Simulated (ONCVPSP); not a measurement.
## Pseudopotentials across the periodic table

Generated with ld1.x 7.5 (TM, RRKJ, ultrasoft, PAW), atompaw 4.2 or ONCVPSP 4.0.1. The cutoff is in Ry: for ld1.x and atompaw files where the sum of valence levels is converged to 10 mRy in a Bessel basis, for ONCV files where the hardest occupied wave has 1 mHa per electron of residual kinetic energy. The error is the largest all-electron minus pseudo excitation energy over each file’s own four to seven test configurations (ionisations up to +4, promotions, holes and added fractions of an electron), all of which were solved. The labels leave out finer settings (local radius, basis sizes, second energies), which also bear on the numbers. Spin-polarised tests are not counted. The rows are a selection from randomly drawn settings: files with unsolved tests, undetermined cutoffs or missed reference levels are left out.

A true bound ghost makes a file unfit for plane-wave use even where its test errors are small: the radial tests pick states by their node count and pass the ghost by.

```tsv
element	potential	cutoff (Ry)	largest error (meV)	bound ghosts
Ni	ONCV, BLYP, scalar-relativistic, rc 2.45/2.20/0.85 (spd), local smoothed, core correction yes, reference 3d8 4s2, qcut 1.9/2.4/16.2, projectors 2/3/2	214	-460	s, p
Zr	ONCV, PBE, fully relativistic, rc 2.35/1.35/3.10 (spd), local smoothed, core correction yes, reference 4s2 4p6 4d2 5s1.5, qcut 6.1/6.7/4.9, projectors 2/2/2	66	+58	none
Zr	ONCV, PBE, scalar-relativistic, rc 2.75/2.75/2.75 (spd), local s, core correction no, reference 4d2.5 5s1.5, qcut 2/3.2/6.2, projectors 0/1/2	22	+142	none
Te	ONCV, PBE, scalar-relativistic, rc 1.40/1.55/1.00 (spd), local smoothed, core correction no, reference 4s2 4p6 4d10 5s2 5p4, qcut 7.7/7.8/8.8, projectors 2/2/2	254	-22	none
Lu	ONCV, LDA (Perdew-Wang 92), scalar-relativistic, rc 2.05/1.45/3.00/1.05 (spdf), local smoothed, core correction yes, reference 4f14 5s2 5p6 5d1 6s1.5, qcut 6.4/6.8/5.2/18.5, projectors 2/2/2/2	269	-141	s
Es	ONCV, PBE, scalar-relativistic, rc 2.50/2.55/2.35/1.04 (spdf), local smoothed, core correction yes, reference 5f11 6s2 6p6 7s2, qcut 4.7/4.9/3.5/12.8, projectors 2/2/2/2	150	+26	s
```

Problem. Fill in the row for Fm: ONCV, PBE, scalar-relativistic, rc 2.35/2.60/2.30/0.90 (spdf), local smoothed, core correction yes, reference 5f12 6s2 6p6 7s2, qcut 4.9/4.9/4.1/11.8, projectors 2/1/2/3.

Solution. cutoff 543 Ry, largest error +33 meV, bound ghosts: s, p, d.

Problem. Fill in the row for Pm: ONCV, PBEsol, scalar-relativistic, rc 2.30/2.75/2.35 (spd), local smoothed, core correction yes, reference 5s2 5p6 5d1 6s2, qcut 4.7/6.1/4.2, projectors 2/2/2.

Solution. cutoff 15 Ry, largest error -75 meV, bound ghosts: none.

Run times: 8 timed runs behind this took 2 to 8.3 s of wall time each (median 6.7 s), on one thread (processor not recorded).
